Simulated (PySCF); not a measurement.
PySCF input file for Be(Me)(OH) (CH₄BeO), SMILES [CH3][Be][OH], PBE0/def2-TZVPD. Coordinates come from a B3LYP-D3(BJ)/def2-TZVP optimisation. Other conformers were not sampled.

```python
import numpy as np
from pyscf import gto, scf, dft, lo
from pyscf.data import radii
from pyscf.prop.polarizability import rks as pol

mol = gto.M(
    atom='''
    Be   -0.08842477   -0.04322268    0.09266771
    C     0.97095160    0.53940508   -1.08240988
    H     1.92298288    0.00018510   -1.06229085
    H     1.20144334    1.59893511   -0.93825811
    H     0.56397145    0.43170590   -2.09192366
    O    -0.92266663   -0.59179830    1.09654680
    H    -1.77907506   -0.35997943    1.44388661
    ''',
    basis='def2-TZVPD',
    charge=0,
    spin=0,
    max_memory=1600,
    verbose=4,
)
mf = dft.RKS(mol, xc='pbe0').density_fit(auxbasis='def2-universal-jkfit')
mf.grids.level = 3
mf.conv_tol = 1e-10
mf.max_cycle = 100
mf.kernel()
mf.analyze()

# [left out here: the lines that compute and print the populations, bond orders and multipoles]
```

Output:

```
PySCF version 2.14.0

[INPUT] verbose = 4
[INPUT] num. atoms = 7
[INPUT] num. electrons = 22
[INPUT] charge = 0
[INPUT] spin (= nelec alpha-beta = 2S) = 0
[INPUT] symmetry False subgroup None
[INPUT] Mole.unit = angstrom
[INPUT] Symbol           X                Y                Z      unit          X                Y                Z       unit  Magmom
[INPUT]  1 Be    -0.088424770000  -0.043222680000   0.092667710000 AA   -0.167098597928  -0.081679027570   0.175116592491 Bohr   0.0
[INPUT]  2 C      0.970951600000   0.539405080000  -1.082409880000 AA    1.834832604208   1.019327871399  -2.045458227723 Bohr   0.0
[INPUT]  3 H      1.922982880000   0.000185100000  -1.062290850000 AA    3.633910985427   0.000349788306  -2.007438771131 Bohr   0.0
[INPUT]  4 H      1.201443340000   1.598935110000  -0.938258110000 AA    2.270398866783   3.021549448851  -1.773050862052 Bohr   0.0
[INPUT]  5 H      0.563971450000   0.431705900000  -2.091923660000 AA    1.065751582574   0.815805917359  -3.953162790898 Bohr   0.0
[INPUT]  6 O     -0.922666630000  -0.591798300000   1.096546800000 AA   -1.743587234975  -1.118336707983   2.072173134768 Bohr   0.0
[INPUT]  7 H     -1.779075060000  -0.359979430000   1.443886610000 AA   -3.361964618444  -0.680262533177   2.728550247827 Bohr   0.0

nuclear repulsion = 50.1051450556411
number of shells = 57
number of NR pGTOs = 182
number of NR cGTOs = 135
basis = def2-TZVPD
ecp = {}


******** <class 'pyscf.df.df_jk.DFRKS'> ********
method = DFRKS
initial guess = minao
damping factor = 0
level_shift factor = 0
DIIS = <class 'pyscf.scf.diis.CDIIS'>
diis_start_cycle = 1
diis_space = 8
diis_damp = 0
SCF conv_tol = 1e-10
SCF conv_tol_grad = None
SCF max_cycles = 100
direct_scf = False
XC library pyscf.dft.libxc version 7.1.2
    S. Lehtola, C. Steigemann, M. J. T. Oliveira, and M. A. L. Marques,  SoftwareX 7, 1–5 (2018)
XC functionals = pbe0
    C. Adamo and V. Barone,  J. Chem. Phys. 110, 6158 (1999)
[...]
MO #29  energy= 0.228101425521084  occ= 0
MO #30  energy= 0.245005997165872  occ= 0
MO #31  energy= 0.250978059694577  occ= 0
MO #32  energy= 0.252240363790104  occ= 0
MO #33  energy= 0.256179109992627  occ= 0
MO #34  energy= 0.287973907788115  occ= 0
MO #35  energy= 0.295329445613712  occ= 0
MO #36  energy= 0.297205263702848  occ= 0
MO #37  energy= 0.307621702597211  occ= 0
MO #38  energy= 0.31437252234878   occ= 0
MO #39  energy= 0.317096446914367  occ= 0
MO #40  energy= 0.318110475591238  occ= 0
MO #41  energy= 0.329457840238208  occ= 0
MO #42  energy= 0.334739637825044  occ= 0
MO #43  energy= 0.358217008735554  occ= 0
MO #44  energy= 0.378615575604656  occ= 0
MO #45  energy= 0.396407567428861  occ= 0
MO #46  energy= 0.446141420671033  occ= 0
MO #47  energy= 0.450497304561115  occ= 0
MO #48  energy= 0.464818926672332  occ= 0
MO #49  energy= 0.476495698982299  occ= 0
MO #50  energy= 0.485428008629997  occ= 0
MO #51  energy= 0.512116157112565  occ= 0
MO #52  energy= 0.519013139672369  occ= 0
MO #53  energy= 0.553430212002223  occ= 0
MO #54  energy= 0.619614198724863  occ= 0
MO #55  energy= 0.629523638654503  occ= 0
MO #56  energy= 0.634839801672651  occ= 0
MO #57  energy= 0.668310277011814  occ= 0
MO #58  energy= 0.679911864103849  occ= 0
MO #59  energy= 0.680965364985855  occ= 0
MO #60  energy= 0.701904745593385  occ= 0
MO #61  energy= 0.708460397110993  occ= 0
MO #62  energy= 0.730036229998227  occ= 0
MO #63  energy= 0.777444774687052  occ= 0
MO #64  energy= 0.779705305323463  occ= 0
MO #65  energy= 0.799337646879049  occ= 0
MO #66  energy= 0.814786923501234  occ= 0
MO #67  energy= 0.834026937788153  occ= 0
MO #68  energy= 0.90256135168389   occ= 0
MO #69  energy= 0.990415304718901  occ= 0
MO #70  energy= 1.04136003807316   occ= 0
MO #71  energy= 1.08817090708049   occ= 0
MO #72  energy= 1.11044545795586   occ= 0
MO #73  energy= 1.1604757976222    occ= 0
MO #74  energy= 1.18366764655766   occ= 0
MO #75  energy= 1.20876025278271   occ= 0
MO #76  energy= 1.25637043525391   occ= 0
MO #77  energy= 1.62071353557761   occ= 0
MO #78  energy= 1.64086299905167   occ= 0
MO #79  energy= 1.68323407957986   occ= 0
MO #80  energy= 1.71660510293297   occ= 0
MO #81  energy= 1.72055401081933   occ= 0
MO #82  energy= 1.79805695682      occ= 0
MO #83  energy= 1.81694762060114   occ= 0
MO #84  energy= 1.82440831177534   occ= 0
MO #85  energy= 1.88961306628045   occ= 0
MO #86  energy= 2.06139556427052   occ= 0
MO #87  energy= 2.07109896948994   occ= 0
MO #88  energy= 2.11886415994817   occ= 0
MO #89  energy= 2.18889949725275   occ= 0
MO #90  energy= 2.21817345093251   occ= 0
MO #91  energy= 2.28493014050214   occ= 0
MO #92  energy= 2.3207382158695    occ= 0
MO #93  energy= 2.36789838263186   occ= 0
MO #94  energy= 2.47939839070325   occ= 0
MO #95  energy= 2.53484619962409   occ= 0
MO #96  energy= 2.53509834289472   occ= 0
MO #97  energy= 2.61571685794593   occ= 0
MO #98  energy= 2.68275846486331   occ= 0
MO #99  energy= 2.69267520229022   occ= 0
MO #100 energy= 2.81296161885288   occ= 0
MO #101 energy= 2.86778906587023   occ= 0
MO #102 energy= 2.9656560213197    occ= 0
MO #103 energy= 3.01503566702931   occ= 0
MO #104 energy= 3.15076425514311   occ= 0
MO #105 energy= 3.21791847377469   occ= 0
MO #106 energy= 3.22214296773654   occ= 0
MO #107 energy= 3.29988717996466   occ= 0
MO #108 energy= 3.30736876428594   occ= 0
MO #109 energy= 3.34230936623736   occ= 0
MO #110 energy= 3.38366593899121   occ= 0
MO #111 energy= 3.6557823209278    occ= 0
MO #112 energy= 3.65949915475013   occ= 0
MO #113 energy= 3.71667364058817   occ= 0
MO #114 energy= 3.91487284801114   occ= 0
MO #115 energy= 4.36099553894972   occ= 0
MO #116 energy= 4.36769916328759   occ= 0
MO #117 energy= 4.51276790401325   occ= 0
MO #118 energy= 5.13386886955898   occ= 0
MO #119 energy= 5.15903580786038   occ= 0
MO #120 energy= 5.16048295522775   occ= 0
MO #121 energy= 5.21833273891968   occ= 0
MO #122 energy= 5.44619526791513   occ= 0
MO #123 energy= 5.49008176910903   occ= 0
MO #124 energy= 5.76607294112526   occ= 0
MO #125 energy= 5.83050737284886   occ= 0
MO #126 energy= 6.30586644688022   occ= 0
MO #127 energy= 6.45174340502905   occ= 0
MO #128 energy= 6.47343275507051   occ= 0
MO #129 energy= 6.56856894645637   occ= 0
MO #130 energy= 6.6896731541205    occ= 0
MO #131 energy= 7.06874200499041   occ= 0
MO #132 energy= 7.41310511771785   occ= 0
MO #133 energy= 8.36675320125295   occ= 0
MO #134 energy= 22.4843349005332   occ= 0
MO #135 energy= 43.7800788107775   occ= 0
 ** Mulliken pop on meta-lowdin orthogonal AOs  **
 ** Mulliken pop  **
pop of  0 Be 1s           1.99978
pop of  0 Be 2s           0.54199
pop of  0 Be 3s           0.00259
pop of  0 Be 4s           0.00013
pop of  0 Be 5s           0.00020
pop of  0 Be 2px          0.02347
pop of  0 Be 2py          0.01997
pop of  0 Be 2pz          0.02461
pop of  0 Be 3px          0.01170
pop of  0 Be 3py          0.00497
pop of  0 Be 3pz          0.01042
pop of  0 Be 4px          0.00112
pop of  0 Be 4py          0.00049
pop of  0 Be 4pz          0.00159
pop of  0 Be 5px          0.00265
pop of  0 Be 5py          0.00142
pop of  0 Be 5pz          0.00274
pop of  0 Be 3dxy         0.00095
pop of  0 Be 3dyz         0.00060
pop of  0 Be 3dz^2        0.00182
pop of  0 Be 3dxz         0.00090
pop of  0 Be 3dx2-y2      0.00107
pop of  1 C 1s            1.99990
pop of  1 C 2s            1.16038
pop of  1 C 3s            0.00252
pop of  1 C 4s            0.00350
pop of  1 C 5s            0.00067
pop of  1 C 6s            0.00016
pop of  1 C 2px           1.27110
pop of  1 C 2py           1.18363
pop of  1 C 2pz           1.29649
pop of  1 C 3px           0.00233
pop of  1 C 3py           0.00142
pop of  1 C 3pz           0.00274
pop of  1 C 4px           0.00163
pop of  1 C 4py           0.00052
pop of  1 C 4pz           0.00188
pop of  1 C 3dxy          0.00123
pop of  1 C 3dyz          0.00122
pop of  1 C 3dz^2         0.00115
pop of  1 C 3dxz          0.00242
pop of  1 C 3dx2-y2       0.00079
pop of  1 C 4dxy          0.00083
pop of  1 C 4dyz          0.00043
pop of  1 C 4dz^2         0.00184
pop of  1 C 4dxz          0.00031
pop of  1 C 4dx2-y2       0.00088
pop of  1 C 5dxy          0.00102
pop of  1 C 5dyz          0.00088
pop of  1 C 5dz^2         0.00129
pop of  1 C 5dxz          0.00274
pop of  1 C 5dx2-y2       0.00080
pop of  1 C 4f-3          0.00069
pop of  1 C 4f-2          0.00029
pop of  1 C 4f-1          0.00018
pop of  1 C 4f+0          0.00027
pop of  1 C 4f+1          0.00096
pop of  1 C 4f+2          0.00011
pop of  1 C 4f+3          0.00007
pop of  2 H 1s            0.87009
pop of  2 H 2s            0.00263
pop of  2 H 3s            0.00190
pop of  2 H 2px           0.00088
pop of  2 H 2py           0.00015
pop of  2 H 2pz           0.00033
pop of  2 H 3px           0.00066
pop of  2 H 3py           0.00019
pop of  2 H 3pz           0.00046
pop of  3 H 1s            0.87104
pop of  3 H 2s            0.00257
pop of  3 H 3s            0.00190
pop of  3 H 2px           0.00034
pop of  3 H 2py           0.00070
pop of  3 H 2pz           0.00030
pop of  3 H 3px           0.00038
pop of  3 H 3py           0.00041
pop of  3 H 3pz           0.00041
pop of  4 H 1s            0.87095
pop of  4 H 2s            0.00260
pop of  4 H 3s            0.00190
pop of  4 H 2px           0.00027
pop of  4 H 2py           0.00007
pop of  4 H 2pz           0.00101
pop of  4 H 3px           0.00027
pop of  4 H 3py           0.00025
pop of  4 H 3pz           0.00070
pop of  5 O 1s            1.99996
pop of  5 O 2s            1.69875
pop of  5 O 3s            0.00572
pop of  5 O 4s            0.00080
pop of  5 O 5s            0.00041
pop of  5 O 6s            0.00007
pop of  5 O 2px           1.60055
pop of  5 O 2py           1.90824
pop of  5 O 2pz           1.84848
pop of  5 O 3px           0.00565
pop of  5 O 3py           0.00984
pop of  5 O 3pz           0.00830
pop of  5 O 4px           0.00245
pop of  5 O 4py           0.00067
pop of  5 O 4pz           0.00253
pop of  5 O 5px           0.00037
pop of  5 O 5py           0.00058
pop of  5 O 5pz           0.00056
pop of  5 O 3dxy          0.00255
pop of  5 O 3dyz          0.00306
pop of  5 O 3dz^2         0.00253
pop of  5 O 3dxz          0.00199
pop of  5 O 3dx2-y2       0.00246
pop of  5 O 4dxy          0.00048
pop of  5 O 4dyz          0.00080
pop of  5 O 4dz^2         0.00124
pop of  5 O 4dxz          0.00041
pop of  5 O 4dx2-y2       0.00083
pop of  5 O 5dxy          0.00077
pop of  5 O 5dyz          0.00095
pop of  5 O 5dz^2         0.00073
pop of  5 O 5dxz          0.00260
pop of  5 O 5dx2-y2       0.00067
pop of  5 O 4f-3          0.00020
pop of  5 O 4f-2          0.00037
pop of  5 O 4f-1          0.00009
pop of  5 O 4f+0          0.00024
pop of  5 O 4f+1          0.00042
pop of  5 O 4f+2          0.00044
pop of  5 O 4f+3          0.00019
pop of  6 H 1s            0.61761
pop of  6 H 2s            0.00955
pop of  6 H 3s            0.00646
pop of  6 H 2px           0.00165
pop of  6 H 2py           0.00362
pop of  6 H 2pz           0.00316
pop of  6 H 3px           0.00048
pop of  6 H 3py           0.00088
pop of  6 H 3pz           0.00088
 [note: PySCF takes these on meta-Lowdin orbitals]
 ** Mulliken atomic charges  **
charge of    0Be =      1.34483
charge of    1C =     -0.94927
charge of    2H =      0.12272
charge of    3H =      0.12196
charge of    4H =      0.12199
charge of    5O =     -1.11794
charge of    6H =      0.35571
Dipole moment(X, Y, Z, Debye): -0.94818,  0.68650,  0.01533
Mulliken charges [ 0.172  -0.4238  0.0857  0.1017  0.101  -0.3604  0.3239] spin [0. 0. 0. 0. 0. 0. 0.]
lowdin charges [ 0.3782 -0.1858 -0.0085 -0.0103 -0.0103 -0.1886  0.0254] spin [0. 0. 0. 0. 0. 0. 0.]
meta_lowdin charges [ 1.3448 -0.9493  0.1227  0.122   0.122  -1.1179  0.3557] spin [0. 0. 0. 0. 0. 0. 0.]
IAO charges [ 1.4922 -1.1015  0.1509  0.15    0.1502 -1.2238  0.382 ] spin [0. 0. 0. 0. 0. 0. 0.]
bond order Be1-C2: Mayer 0.749, Wiberg (Lowdin) 0.862
bond order Be1-H3: Mayer 0.105, Wiberg (Lowdin) 0.147
bond order C2-H3: Mayer 1.040, Wiberg (Lowdin) 1.002
bond order Be1-H4: Mayer 0.087, Wiberg (Lowdin) 0.145
bond order C2-H4: Mayer 1.028, Wiberg (Lowdin) 1.004
bond order H3-H4: Mayer -0.001, Wiberg (Lowdin) 0.144
bond order Be1-H5: Mayer 0.088, Wiberg (Lowdin) 0.145
bond order C2-H5: Mayer 1.030, Wiberg (Lowdin) 1.004
bond order H3-H5: Mayer -0.000, Wiberg (Lowdin) 0.144
bond order H4-H5: Mayer -0.006, Wiberg (Lowdin) 0.144
bond order Be1-O6: Mayer 1.678, Wiberg (Lowdin) 1.472
bond order C2-O6: Mayer 0.199, Wiberg (Lowdin) 0.200
bond order Be1-H7: Mayer 0.025, Wiberg (Lowdin) 0.145
bond order O6-H7: Mayer 0.904, Wiberg (Lowdin) 1.312
dipole / D [-0.9482  0.6865  0.0153] traceless quadrupole (Buckingham) / D A [[ 3.764  -2.0629 -0.7371]
 [-2.0629 -1.759   2.6802]
 [-0.7371  2.6802 -2.005 ]]
ESP charges [ 0.7056 -0.7659  0.1734  0.1367  0.1404 -0.7772  0.387 ]
Isotropic polarizability 33.2825429358
Polarizability anisotropy 3.23293025887
 [note: both in bohr^3. PySCF forms this anisotropy from the diagonal elements only (xx 33.99, yy 31.16, zz 34.69), so it depends on the orientation. The off-diagonal elements are large here (xy 2.02, xz -4.29, yz -2.30), and the true, rotation-invariant anisotropy is much larger]
```

The run converged.
